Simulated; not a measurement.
Consider the ligand exchange at the Si–C bond: `C[Si](C)(F)Cl` + HBr → `C[Si](F)(Cl)Br` + CH₄.

Gas-phase electronic energies from the program, PBE0-D4/def2-TZVP geometries. CBS: MP2 limit from def2 TZ/QZ plus the TZ coupled-cluster correction, frozen cores. This one scheme is used for every species. Functionals use def2-TZVPP. For Br outer-core shells are correlated without core-valence functions, which leaves a few kJ/mol of doubt a bond. Scalar relativity is left out up to krypton.

`C[Si](C)(F)Cl`:

```xyz
11

C    -0.479   -0.873   -1.251
Si   -0.014   -0.418    0.478
C     0.403    1.363    0.733
F    -1.230   -0.796    1.444
Cl    1.581   -1.572    1.069
H     0.343   -0.663   -1.939
H    -0.717   -1.937   -1.317
H    -1.354   -0.303   -1.574
H     1.256    1.651    0.115
H     0.658    1.551    1.778
H    -0.447    1.997    0.466
```

HBr:

Z-matrix (Å, degrees):
```
Br
H 1 1.420
```

`C[Si](F)(Cl)Br`:

```xyz
8

C     0.540   -0.167    0.876
Si   -0.472    0.060   -0.641
F    -1.413   -1.197   -0.864
Cl   -1.679    1.692   -0.492
Br    0.789    0.255   -2.435
H    -0.113   -0.276    1.745
H     1.158   -1.062    0.782
H     1.190    0.695    1.030
```

CH₄:

Cartesian coordinates in Å:
```
C 0.000 0.000 0.000
H -0.191 -0.293 -1.032
H 0.998 0.430 0.077
H -0.069 -0.876 0.645
H -0.738 0.739 0.311
```

```tsv
level	ΔE (kJ/mol)
r2SCAN	-93.5
MP2/def2-SVP	-89.5
CCSD(T)/def2-TZVPP	-87.1
CCSD/CBS(def2)	-91.8
```

Problem. What does CCSD(T)/CBS give? (Estimate.)

Solution. The calculation gave: -92.4 kJ/mol. The listed levels differ from it by -1.1, 2.9, 5.3, 0.6 kJ/mol.

Largest T1 diagnostic among the species: 0.010.

Leaving LDA and LC-ωPBE aside and taking each functional with its dispersion term where it has one, the values, not all of them listed here, spread over 6.6 kJ/mol, from BHLYP-D4 to CAM-B3LYP-D4. LDA lies +5.2 kJ/mol from PBE without D4. At CCSD(T), def2-SVP lies +8.8 kJ/mol from the extrapolated value and def2-TZVPP +5.3 kJ/mol.

CCSD(T)/CBS has its own doubt, a few kJ/mol and more with outer-core shells, so smaller differences from it don't rank the levels.

Wall times of runs on species here (2 to 11 atoms): LC-wPBE/def2-TZVPP single point (2 runs), 0.55 to 2.5 s each; PBE0-D4/def2-TZVPP single point (4 runs), 0.25 to 3.9 s each; CAM-B3LYP-D4/def2-TZVPP single point (4 runs), 0.35 to 4.4 s each; CCSD(T)/def2-SVP single point (4 runs), 0.2 to 7 s each; PBE0-D4/def2-TZVP relaxation (4 runs), 0.85 to 30 s each; CCSD(T)/def2-TZVPP single point (4 runs), 0.55 s to 3.4 min each. They ran on 2 to 4 threads of AMD EPYC 7R13 or Arm Neoverse V2 (where recorded). Some hosts were shared, and the program was a development build.
